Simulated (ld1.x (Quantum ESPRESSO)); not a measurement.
copper: excitation energies, all-electron against ultrasoft

ld1.x (Quantum ESPRESSO) 7.5 input, shortened:

```
&input
   title='Cu', zed=29., rel=1, dft='PBESOL', iswitch=3,
   config='[Ar] 3d10 4s0.75 4p0.25 4f-2'
 /
 &inputp
   pseudotype=3, tm=.true., lloc=-1, rcloc=0.95,
   nlcc=.true., new_core_ps=.true.,
   which_augfun='PSQ', rmatch_augfun_nc=.true.
 /
8
4S  1  0   0.75   0.00  1.85  2.35  0.0
4S  1  0   0.00   4.95  1.85  2.35  0.0
3P  2  1   6.00   0.00  1.05  1.15  0.0
4P  3  1   0.25   0.00  1.05  1.15  0.0
3D  3  2  10.00   0.00  1.00  1.05  0.0
3D  3  2   0.00   0.70  1.00  1.05  0.0
4F  4  3  -2.00  -0.20  2.05  2.30  0.0
4F  4  3  -2.00   2.05  2.05  2.30  0.0
 &test
   configts(1)='3p6 3d10 4s0.75 4p0.25'
 /
```

Energies are relative to the spin-unpolarised reference configuration 3p6 3d10 4s0.75 4p0.25; without spin polarisation the order of configurations can differ from experiment.

Its overlap operator is not positive definite in a basis up to 400 Ry (lowest eigenvalue s -0.09, p -4.62, f -15.41), so the file is unfit for use: the generalised eigenproblem breaks down once the basis is large enough, and its test numbers describe a broken file.

| valence configuration | charge | ΔE all-electron (eV) | error AE − PS (meV) |
| --- | --- | --- | --- |
| 3p6 3d10 4s1 4p0 | 0 | -1.003 | -0.3 |
| 3p6 3d10 4s0 4p0 | +1 | 7.100 | -13 |
| 3p6 3d9 4s0 4p0 | +2 | 28.413 | -8.2 |
| 3p6 3d9 4s1 4p0 | +1 | 10.602 | -55 |
| 3p6 3d10 4s0 4p1 | 0 | 3.167 | -5.4 |
| 3p6 3d9 4s2 4p0 | 0 | 0.982 | -105 |
| 3p5 3d10 4s1 4p0 | +1 | 78.396 | -70 |

Levels in the configuration 3p6 3d10 4s0 4p0:

```json
{"level": "3p", "all-electron (eV)": "-80.611", "pseudo (eV)": "-80.582"}
{"level": "3d", "all-electron (eV)": "-13.642", "pseudo (eV)": "-13.621"}
```

The ghost test of this file was not conclusive.

The calculation behind this needed 2.1 s (wall time) on one thread (processor not recorded).
